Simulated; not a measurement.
The same substitution along the group B, Ga, In.

Isolated molecules relaxed with PBE0-D4/def2-TZVP; ΔE leaves out vibrations. CCSD(T)/CBS adds triple-zeta CCSD(T) − MP2 to the extrapolated MP2 energy (def2 sets, frozen cores). This one scheme is used for every species. DFT in def2-TZVPP. def2 core potentials past Kr. For Ga, In, Se outer-core shells are correlated without core-valence functions, which leaves a few kJ/mol of doubt a bond. Scalar relativity is left out up to krypton. Each species was taken in one conformer, which may not be the lowest. Close contacts that the SMILES don't draw, and that count in the energies: O···B 1.75 Å in `BC(C)=O`.

```json
{"reaction": "`BC(C)=O` + H₂Se → `CC(=O)[SeH]` + BH₃", "ωB97X-V (eV)": "0.16", "B2PLYP (eV)": "0.10"}
{"reaction": "`C[C](=O)[GaH2]` + H₂Se → `CC(=O)[SeH]` + `[GaH3]`", "ωB97X-V (eV)": "-0.15", "B2PLYP (eV)": "-0.15"}
{"reaction": "`C[C](=O)[InH2]` + H₂Se → `CC(=O)[SeH]` + `[InH3]`", "ωB97X-V (eV)": "-0.21", "B2PLYP (eV)": "-0.20"}
```

Problem. Give the CCSD(T)/CBS values in the same order. (Estimate.)

Solution. Computed: 0.12, -0.09, -0.14 eV.

Largest T1 diagnostic: 0.018, for `C[C](=O)[InH2]`.

Wall-clock times of runs on species here (3 to 9 atoms): PBE0-D4/def2-TZVPP single point (8 runs), 0.45 to 7 s each; PBE0-D4/def2-TZVP vibrational analysis (8 runs), 3.5 s to 5.1 min each. They ran on 2 threads of various AMD EPYC and Arm Neoverse processors (where recorded). Some hosts were shared, and the program was a development build.
